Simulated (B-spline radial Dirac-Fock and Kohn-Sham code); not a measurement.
**Compton profile of U¹⁸⁺**

System: U¹⁸⁺, configuration [Xe] 4f14 5d6.

The run's input, task.json:

```json
{"items": [{
  "Z": 92,
  "q": 18,
  "cfg": [[1, 0, 2], [2, 0, 2], [2, 1, 6], [3, 0, 2], [3, 1, 6], [3, 2, 10], [4, 0, 2], [4, 1, 6], [4, 2, 10], [4, 3, 14], [5, 0, 2], [5, 1, 6], [5, 2, 6]],
  "A": 238,
  "rrms": 5.8571,
  "do": ["scatter"],
  "s": [0.0, 0.05, 0.1, 0.15, 0.2, 0.25, 0.3, 0.35, 0.4, 0.45, 0.5, 0.6, 0.7, 0.8, 0.9, 1.0, 1.1, 1.2, 1.4, 1.6, 1.8, 2.0, 2.5, 3.0, 3.5, 4.0, 5.0, 6.0],
  "pz": [0, 0.1, 0.14, 0.19, 0.27, 0.37, 0.51, 0.7, 0.97, 1.3, 1.9, 2.6, 3.6, 4.9, 6.8, 9.4, 13.0, 18.0, 25.0, 35.0, 48.0],
  "hv_scatter": [1000, 2000, 5000, 10000, 20000, 30000, 100000, 1000000]
}]}
```

Run with: `python xray_run.py task.json out`

Method: the impulse approximation on configuration-average Dirac-Fock orbitals. Computed with an atomic code on a B-spline grid. pz is in atomic units of momentum; subshell profiles are per electron, for a selection of subshells; open shells are spread over both j values by their weights.

| pz | J total | J 2p1/2 | J 5p3/2 | J 5d5/2 |
| --- | --- | --- | --- | --- |
| 1.9 | 4.247 | 0.0128 | 0.123 | 0.122 |
| 2.6 | 3.730 | 0.0128 | 0.0797 | 0.101 |
| 3.6 | 3.003 | 0.0128 | 0.0313 | 0.0551 |
| 4.9 | 2.388 | 0.0128 | 0.0141 | 0.0162 |
| 6.8 | 1.825 | 0.0128 | 0.0120 | 0.00708 |
| 9.4 | 1.192 | 0.0127 | 0.00359 | 0.00518 |
| 13 | 0.6915 | 0.0123 | 0.00142 | 0.00123 |
| 18 | 0.3797 | 0.0115 | 0.000893 | 0.000499 |
| 25 | 0.1894 | 0.00950 | 0.000162 | 0.000376 |
| 35 | 0.08436 | 0.00631 | 9.56e-05 | 0.000114 |
| 48 | 0.03637 | 0.00322 | 5.79e-05 | 1.95e-05 |

Question: What is the peak value J(0), and which subshell contributes most to it?

Answer: J(0) = 4.851. The 5p3/2 subshell gives the largest part, 13 %.

Mean momentum ⟨p⟩ by subshell (a.u.): 1s1/2 111, 2s1/2 39.6, 2p1/2 51.3, 2p3/2 41.3, 3s1/2 19.6, 3p1/2 23.3, 3p3/2 20.3, 3d3/2 24.5, 3d5/2 23.5, 4s1/2 10.5, 4p1/2 11.8, 4p3/2 10.6, 4d3/2 11.9, 4d5/2 11.5, 4f5/2 12.6, 4f7/2 12.4, 5s1/2 5.44, 5p1/2 5.89, 5p3/2 5.40, 5d3/2 5.71, 5d5/2 5.57.
